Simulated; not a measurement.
The numbers below are computed, except where a source is named.
The neptunium ion Np75+, configuration [Ar] (the NIST ground configuration).

Code: a radial shooting solver on a logarithmic mesh with Libxc functionals. Model: scalar-relativistic Kohn-Sham, BLYP, spin-polarised, spherical densities, point nucleus.

Energy parts (eV):
| part | energy |
|---|---|
| total | -594451.85 |
| kinetic | 733417.73 |
| electron-nucleus | -1375268.71 |
| Hartree | 53971.31 |
| exchange-correlation | -6572.19 |

Orbitals (lengths in bohr, moments of r in powers of bohr; r(90%) holds 90 % of the orbital's charge):
\begin{tabular}{lrrrrr}
orbital & occ. & eigenvalue (eV) & <r> & r(90%) & <r^4> \\ \hline
1s & 2 & -125797.5 & 0.01341 & 0.0249 & 1.838e-07 \\
2s & 2 & -28778.29 & 0.05592 & 0.0873 & 0.00002414 \\
2p & 6 & -24922.65 & 0.05217 & 0.0852 & 0.00002192 \\
3s & 2 & -11292.43 & 0.1375 & 0.201 & 0.0006901 \\
3p & 6 & -10188.82 & 0.1394 & 0.207 & 0.0007715 \\
3d & 0 & -9426.961 & 0.1245 & 0.190 & 0.0005283 \\
4s & 0 & -5920.576 & 0.2621 & 0.371 & 0.008292 \\
4p & 0 & -5484.703 & 0.2706 & 0.386 & 0.009675 \\
4f & 0 & -4979.562 & 0.2290 & 0.334 & 0.005164 \\
\end{tabular}

The highest occupied level is 3p at -10188.8 eV. For comparison, the ionisation energy in NIST's Atomic Spectra Database is 9970 eV (theoretical). In exact Kohn-Sham theory the highest level is minus the ionisation energy; the functional's error, spin-orbit coupling or QED terms that a run lacks, the filling of open shells and the uncertainty of a tabulated value can all part the two.

Beside tabulated values, note that scalar-relativistic runs lack spin-orbit coupling.

Run time: the calculation behind this took 0.14 s of wall time on one thread (processor not recorded).
